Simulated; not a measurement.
Reaction (formal exchange of groups at the Si–F bond): `O[Si@H](Cl)[Si@@H](O)F` + `C=C` → `C=C[Si@H](O)[Si@@H](O)Cl` + H–F

Gas-phase electronic energies from the program, PBE0-D4/def2-TZVP geometries. CCSD(T)/CBS adds triple-zeta CCSD(T) − MP2 to the extrapolated MP2 energy (def2 sets, frozen cores). This one scheme is used for every species. DFT in def2-TZVPP. One conformer a species, not always the lowest.

CCSD(T)/CBS gives +140.9 kJ/mol.

Problem. Another level gave +146.1 kJ/mol. Which?
A. CCSD(T)/def2-TZVPP
B. HF/def2-TZVPP
C. ωB97M-V/def2-TZVPP
D. PBE-D4/def2-TZVPP

Solution. C. ωB97M-V 146.1, PBE-D4 135.0, HF/def2-TZVPP 166.9, CCSD(T)/def2-TZVPP 140.4 kJ/mol.

Largest T1 diagnostic among the species: 0.012.

In def2-TZVPP, CCSD(T) changes the Hartree–Fock value by −26.6 kJ/mol (the triples alone add −3.7 kJ/mol) and MP2 changes it by −29.1 kJ/mol. The D4 term adds −11.9 kJ/mol with B3LYP and −7.0 kJ/mol with PBE0; it sums over pairs of atoms, weighted by their polarisabilities, and B3LYP, whose exchange is more repulsive, gets the larger term.

B3LYP here is the variant with VWN-RPA as its local correlation; programs differ in this.

CCSD(T)/CBS has its own doubt, a few kJ/mol and more with outer-core shells, so smaller differences from it don't rank the levels.

Wall-clock times of runs on species here: PBE0-D4/def2-TZVP relaxation (4 runs), 0.76 to 61 s each. They ran on 2 to 4 threads of AMD EPYC 7R13 or Arm Neoverse V1 (where recorded), plus one NVIDIA H100 GPU for one of the runs. Some shared hosts and GPUs; development build.
